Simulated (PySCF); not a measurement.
A structure optimised at PBE0-D3(BJ)/def2-SVP (Å):
```
atom  x, y, z in Å
C1     2.2648    0.3901    0.2558
O2     0.8738    0.5509    0.2185
Si3   -0.1847   -0.6748   -0.1804
Ge4   -2.3644    0.2599   -0.0949
H5     2.6751    0.1024   -0.7302
H6     2.5744   -0.3759    0.9909
H7     2.7240    1.3465    0.5487
H8     0.1152   -1.2021   -1.5528
H9    -0.0485   -1.8222    0.7766
H10   -3.4070   -0.8041   -0.4916
H11   -2.4841    1.4424   -1.0730
H12   -2.6981    0.7580    1.3228
```

Charge 0, singlet.

(1) Which heavy atoms are bonded, and with what formal order?

(2) Which species is it?

(3) Classify the heavy atoms.

(4) What is the arrangement about C1?

(5) What is the arrangement about O2?

Answers

(1) C1–O2 1.40 Å (single); O2–Si3 1.67 Å (single); Si3–Ge4 2.37 Å (single). Bonds to hydrogen (Å): C1–H5 1.11; C1–H6 1.11; C1–H7 1.10; Si3–H8 1.50; Si3–H9 1.50; Ge4–H10 1.54; Ge4–H11 1.54; Ge4–H12 1.54.

(2) `CO[SiH2][GeH3]`, CH8GeOSi.

(3) C1: methoxy carbon; O2: silyl ether oxygen; Si3: oxygen-bound silicon; Ge4: germanium bonded to Si and 3 H.

(4) It has 4 neighbours (O2, H5, H6, H7) and is tetrahedral (angles from 108.0° to 112.0°).

(5) It has 2 neighbours (C1, Si3) and is bent (angle 123.5°).

The numbers are calculated, not measured.

Time and hardware: the PBE0-D3(BJ)/def2-SVP geometry optimisation behind this (12 atoms in its input) took 2 min (wall time) on one thread of Arm Neoverse V1, with a peak memory of 0.49 GiB. The host was shared with other jobs, which can slow a run.
